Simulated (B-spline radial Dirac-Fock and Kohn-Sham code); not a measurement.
**Ionisation of each subshell: Pa⁶⁴⁺**

System: protactinium as Pa⁶⁴⁺, configuration [Ar] 3d9; nuclear rms radius 5.6995 fm (A = 231).

Method: multi-electron Dirac-Fock with separately optimised hole states, Breit and Lamb-shift corrections added in first order. Computed with a B-spline atomic structure program. Electron correlation is not included. Energies are counted from the vacuum level.

All terms are in eV, carry their sign (relaxation lowers the binding energy) and add up to the binding energy; ⟨r⟩ is the mean radius of the orbital in the initial state.

```
  subshell  −ε (Koopmans)  relaxation    Gaunt  retardation      QED  binding energy  ⟨r⟩ (bohr)
    K (1s)       117651.3      -55.70  -507.39        48.13  -246.66        116889.7       0.014
   L1 (2s)        25404.3      -19.12   -62.78         4.84   -40.95         25286.3       0.057
L2 (2p1/2)        24635.1      -23.79  -104.99         9.95    -3.24         24513.0       0.047
L3 (2p3/2)        20979.5      -19.03   -67.25        15.75    -5.51         20903.4       0.056
   M1 (3s)         9274.2       -2.90   -14.56         1.28   -10.27          9247.7       0.146
M2 (3p1/2)         8939.0       -3.64   -23.52         2.05    -1.25          8912.7       0.137
M3 (3p3/2)         8040.9       -2.67   -15.04         3.69    -1.71          8025.2       0.153
 M4,5 (3d)         7434.6       -3.74    -9.56         1.35     0.21          7422.9       0.137
```

For the deepest level, K (1s), the Breit terms make up -0.393 % of the binding energy, QED -0.211 % and orbital relaxation -0.048 %.

Going to the tabulated ground configuration of the next ion removes an electron from M4,5 (3d), computed at 7422.9 eV. NIST lists 7341 ± 24 eV as the ionisation energy of this species (theoretical), -81.90 eV from the computed value. Where a p, d or f shell is open in either ion the computed value averages over both j values and all terms, while the table refers to the lowest levels; that difference holds spin-orbit splitting (largest in heavy or highly charged ions), term energies where several electrons share open shells, and correlation, and it can reach 10 % or more.
